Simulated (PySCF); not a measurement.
C4H7BFN, SMILES C=C=CB(F)NC. Atoms are numbered in the order given.

```xyz
14

C     -0.7780    -2.9419     0.0000
C      0.1297    -1.9958     0.0000
C      0.9949    -1.0053     0.0000
B      0.5669     0.5014     0.0000
F      1.5383     1.4373     0.0000
N     -0.7715     0.9115     0.0000
C     -1.2495     2.2757     0.0000
H     -1.1630    -3.3608     0.9374
H     -1.1630    -3.3608    -0.9374
H      2.0673    -1.2507     0.0000
H     -1.4905     0.1941     0.0000
H     -1.8608     2.5000     0.8920
H     -0.3894     2.9590     0.0000
H     -1.8608     2.5000    -0.8920
```

Geometry optimised at r2SCAN-D4/def2-SVP. This is a generated structure with no PubChem entry under its InChIKey; it may be hypothetical. The values are those of a single conformer.

Method: HF/def2-TZVP (PySCF).

Atomic charges (e):

| atom | Löwdin | meta-Löwdin |
|---|---|---|
| C1 | -0.21 | -0.31 |
| C2 | -0.04 | 0.09 |
| C3 | -0.09 | -0.30 |
| B4 | -0.73 | 0.53 |
| F5 | 0.24 | -0.39 |
| N6 | 0.13 | -0.40 |
| C7 | -0.27 | -0.15 |
| H8 | 0.14 | 0.13 |
| H9 | 0.14 | 0.13 |
| H10 | 0.17 | 0.13 |
| H11 | 0.20 | 0.24 |
| H12 | 0.10 | 0.09 |
| H13 | 0.12 | 0.11 |
| H14 | 0.10 | 0.09 |

Computed Mayer and Wiberg (Löwdin basis) orders of the bonds:
```
bond    Mayer  Wiberg
------  -----  ------
C1–C2    1.93    2.16
C2–C3    1.79    1.98
C3–B4    0.99    1.15
B4–F5    1.01    1.92
B4–N6    1.32    1.69
N6–C7    0.87    1.31
C1–H8    0.95    0.88
C1–H9    0.95    0.88
C3–H10   0.95    0.79
N6–H11   0.92    0.83
C7–H12   0.99    0.93
C7–H13   0.99    0.91
C7–H14   0.99    0.93
```
